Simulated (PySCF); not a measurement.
**Finite-field polarisability of B⁺ (boron, charge +1)**

[He] 2s2, closed-shell 1S. Computed with PySCF 2.14 in aug-cc-pVTZ-DK (5s4p3d2f, 46 functions), with the spin-free X2C one-electron Hamiltonian (Gaussian nucleus). Frozen: 1s2. Energy changes in a uniform field (μhartree):

```csv
axis,F (au),HF,MP2,CCSD,CCSD(T)
x,0.0042,-100.081,-94.643,-85.097,-85.097
x,0.0084,-400.379,-378.633,-340.475,-340.475
```

(1) Derive α along x at CCSD(T) from the two fields.

(2) And the mean polarisability at each level?

Answers

(1) With ΔE = −αF²/2 − γF⁴/24, α = −(16 ΔE(F) − ΔE(2F))/(6F²) = 9.647 bohr³.

(2) HF 11.35, MP2 10.73, CCSD 9.647, CCSD(T) 9.647 bohr³.
